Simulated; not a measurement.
CH7B3O⁺ (relaxed from a model of B3H7(CO), whose bonding it doesn't keep). Charge 1, multiplicity 2. Geometry PBE0-D4/def2-SVP, that of the neutral singlet; atoms count from 1.

```csv
atom,x (Å),y (Å),z (Å)
B1,-0.9031,-0.5995,-0.4707
B2,0.4370,-0.8949,0.6344
H3,-0.1558,-1.6766,-0.2585
B4,-0.0817,0.8404,0.3225
C5,0.8971,1.4289,-0.6960
O6,1.6205,1.8594,-1.4476
H7,-1.1373,1.4240,0.1641
H8,-2.0101,-0.8065,-0.0398
H9,-0.7786,-0.4363,-1.6662
H10,0.1471,-1.2808,1.7393
H11,1.5999,-0.9606,0.2954
H12,0.3650,1.1024,1.4230
```

(1) Estimate the Mulliken populations from the PBE0/def2-TZVP orbitals of the program.

(2) Where does the spin sit?

(3) And the Mayer bond orders between bonded heavy atoms (over 0.3)?

Answers

(1) 
| atom | charge (e) | spin (α − β) |
| --- | --- | --- |
| B1 | -0.25 | 0.14 |
| B2 | -0.25 | 0.15 |
| H3 | 0.23 | 0.00 |
| B4 | -0.23 | 0.00 |
| C5 | 0.32 | 0.00 |
| O6 | 0.09 | 0.01 |
| H7 | 0.16 | 0.00 |
| H8 | 0.20 | 0.19 |
| H9 | 0.18 | 0.16 |
| H10 | 0.21 | 0.20 |
| H11 | 0.18 | 0.16 |
| H12 | 0.16 | 0.00 |
Mulliken values and Mayer orders depend strongly on the basis.

(2) Summed by element: B 0.28, H 0.71, C 0.00, O 0.01, of 1 unpaired in all. Largest on single atoms: H10 0.20, H8 0.19, H11 0.16.

(3) B1–B2 0.80 (1.76 Å); B1–B4 0.53 (1.84 Å); B2–B4 0.53 (1.84 Å); B4–C5 1.02 (1.53 Å); C5–O6 2.51 (1.13 Å).
